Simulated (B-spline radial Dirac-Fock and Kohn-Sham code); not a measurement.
Level of theory: Dirac-Fock (average of configuration) total-energy differences with a finite nucleus, the Breit interaction including its frequency dependence, and self-energy and vacuum-polarisation corrections; a radial B-spline solver. Correlation energy is missing from these numbers.

**Question.** Identify the element and charge state from the binding energies below (tabulated ground configuration; the least bound level is included).

```
level  binding energy (eV)
   1s              30266.2
2p1/2               5202.8
2p3/2               4973.2
   3s               1800.0
3p1/2               1675.2
3p3/2               1627.2
   3d               1429.1
```

**Answer.** Sn²⁶⁺: Z = 50 with 24 electrons, [Ar] 3d6. The hydrogen-like estimate √(E/Ry) = 47.2 for the K level lies 2.8 below Z (screening lowers it, relativity raises it); the outermost level, at 1429.1 eV, fixes the charge.

**Question.** An atom or ion in its tabulated ground configuration has these computed binding energies (the last is its least bound level). Which is it?

| level | binding energy (eV) |
| --- | --- |
| 1s | 156825.2 |
| 2p3/2 | 22897.2 |
| 3s | 8217.8 |
| 4d5/2 | 1185.9 |
| 4f5/2 | 740.9 |
| 5d3/2 | 217.8 |
| 7s | 22.14 |

**Answer.** Rf²⁺: Z = 104 with 102 electrons, [Rn] 5f14 7s2. The hydrogen-like estimate √(E/Ry) = 107.4 for the K level lies 3.4 above Z (screening lowers it, relativity raises it); the outermost level, at 22.14 eV, fixes the charge.

**Question.** Identify the element and charge state from the binding energies below (tabulated ground configuration; the least bound level is included).

| level | binding energy (eV) |
| --- | --- |
| K | 81719.8 |
| L1 | 17125.7 |
| L2 | 16533.2 |
| L3 | 14808.3 |
| M2 | 6003.3 |
| M3 | 5587.6 |
| M4,5 | 5163.5 |

**Answer.** Pt⁵³⁺: Z = 78 with 25 electrons, [Ar] 3d7. The hydrogen-like estimate √(E/Ry) = 77.5 for the K level lies 0.5 below Z (screening lowers it, relativity raises it); the outermost level, at 5163.5 eV, fixes the charge.

**Question.** An atom or ion in its tabulated ground configuration has these computed binding energies (the last is its least bound level). Which is it?

```
level  binding energy (eV)
   L1               4978.0
   L2               4665.1
   M1               1368.0
   M2               1240.2
   M4                976.0
   M5                967.3
 N2,3                499.4
```

**Answer.** Sn¹⁸⁺: Z = 50 with 32 electrons, [Ar] 3d10 4s2 4p2.

**Question.** Identify the element and charge state from the binding energies below (tabulated ground configuration; the least bound level is included).

| level | binding energy (eV) |
| --- | --- |
| K | 135556.8 |
| M1 | 7384.5 |
| M2 | 6970.9 |
| N2 | 2230.9 |
| O1 | 983.0 |
| O2 | 898.7 |
| O4,5 | 668.9 |

**Answer.** Cf²⁴⁺: Z = 98 with 74 electrons, [Xe] 4f14 5d6. The hydrogen-like estimate √(E/Ry) = 99.8 for the K level lies 1.8 above Z (screening lowers it, relativity raises it); the outermost level, at 668.9 eV, fixes the charge.
